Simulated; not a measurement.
Reactions of GaH6NOSi (`[NH2][GaH][SiH2]O`).

Calculated with an electronic-structure code (gas phase, PBE0-D4/def2-TZVP geometries, no zero-point term in ΔE). CCSD(T)/CBS is the MP2 limit (def2-TZVPP, def2-QZVPP) plus CCSD(T) − MP2 in def2-TZVPP, frozen cores. This one scheme is used for every species. Functionals use def2-TZVPP. For Ga, V outer-core shells are correlated without core-valence functions, which leaves a few kJ/mol of doubt a bond. Scalar relativity is left out up to krypton. Each species was taken in one conformer, which may not be the lowest.

```json
{"reaction": "`[NH2][GaH][SiH2]O` + `CCS[SiH3]` → `O[SiH2]S[SiH3]` + `C[CH2][GaH][NH2]`", "MP2/CBS(def2) (kJ/mol)": "-112", "ωB97M-V (kJ/mol)": "-101"}
{"reaction": "`[NH2][GaH][SiH2]O` + `C=C[SiH2]O` → `C=C[SiH2][SiH2]O` + `[NH2][GaH][OH]`", "MP2/CBS(def2) (kJ/mol)": "45", "ωB97M-V (kJ/mol)": "51"}
{"reaction": "`[NH2][GaH][SiH2]O` + `[O]=[V]([OH])([OH])[OH]` → `O[SiH2][GaH][OH]` + `[NH2][V](=[O])([OH])[OH]`", "MP2/CBS(def2) (kJ/mol)": "36", "ωB97M-V (kJ/mol)": "38"}
{"reaction": "`[NH2][GaH][SiH2]O` + `CC=N` → `N=[CH][GaH][NH2]` + `C[SiH2]O`", "MP2/CBS(def2) (kJ/mol)": "-7", "ωB97M-V (kJ/mol)": "-3"}
```

Problem. Give the CCSD(T)/CBS values in the same order. (Best estimate.)

Solution. The program gave: -102, 46, 41, -2 kJ/mol.

Largest T1 diagnostic: 0.033, for `[NH2][V](=[O])([OH])[OH]`, so its coupled-cluster energy is less sure.

Wall times of runs on species here (7 to 13 atoms): PBE0-D4/def2-TZVPP single point (13 runs), 1.1 to 7.5 s each on 2 to 4 threads; PBE0-D4/def2-TZVP vibrational analysis (10 runs), 29 s to 6.6 min each on 2 to 4 threads, plus one NVIDIA H100 GPU for 2 of the runs. They ran on various AMD EPYC, Arm Neoverse and Intel Xeon processors (where recorded). Some hosts and some GPUs were shared with other jobs. The program was a development build.
